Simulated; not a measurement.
Kinetic energies: the exact non-interacting value of the Kohn-Sham orbitals and orbital-free approximations, in hartree. Species: Fr [Rn] 7s1; S6+ [Ne]; H 1s1; Rf3+ [Rn] 5f14 7s1. Calculated with a radial shooting solver on a logarithmic mesh with Libxc functionals: non-relativistic Kohn-Sham, PBE, spin-polarised, spherical densities, point nucleus. Every spin shell is full or empty, so the densities are truly spherical. Functionals are evaluated on that one density, not self-consistently.

functional	Fr	S6+	H	Rf3+
exact	22474.8	387.408	0.494812	34334.0
Thomas-Fermi	21469	359.49	0.45033	32882
von Weizsacker	7733.7	242.39	0.49481	11124
TF + vW	29202	601.88	0.94514	44006
TF + vW/9	22328	386.42	0.50531	34118
TF + vW/5	23015	407.96	0.54929	35107
LC94	22484	388.87	0.50316	34349
APBEK	22489	389.30	0.50255	34353
revAPBEK	22518	390.78	0.50696	34394
Perdew 92	22330	386.47	0.50541	34120
Thakkar	22298	388.11	0.50430	34046
Pearson	22296	381.80	0.48052	34075
LKT	25942	512.26	0.80001	39288
PG1	25176	489.48	0.76322	38187
DePristo-Kress	22433	388.84	0.50462	34267
Ernzerhof	22373	389.57	0.52321	34181

Cost: 4 timed runs behind this took 0.04 to 0.24 s of wall time each, on one thread (processor not recorded).
